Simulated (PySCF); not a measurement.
## How methods differ on the excitation energy of Rn⁺

Rn⁺ [Xe] 4f14 5d10 6s2 6p5 (2P) → Rn⁺ [Xe] 4f14 5d10 6s1 6p6 (2S), as a difference of total energies. Computed with PySCF 2.14 in aug-cc-pV5Z-PP with ECP60MDF, with a scalar-relativistic core potential. Correlated levels: valence: 5s2 5p6 5d10 frozen. The calculations carry no spin-orbit coupling.

```csv
method,excitation energy (eV)
UHF,17.208
LDA,14.801
PBE,14.757
PBE0,15.402
r2SCAN,15.181
M06,15.150
BP86,14.752
BLYP,14.690
MP2 (valence),15.286
SCS-MP2 (valence),15.039
```

Q: How much does correlation contribute at MP2 (valence)?

A: 15.286 − (17.208) = -1.922 eV, measured against UHF.
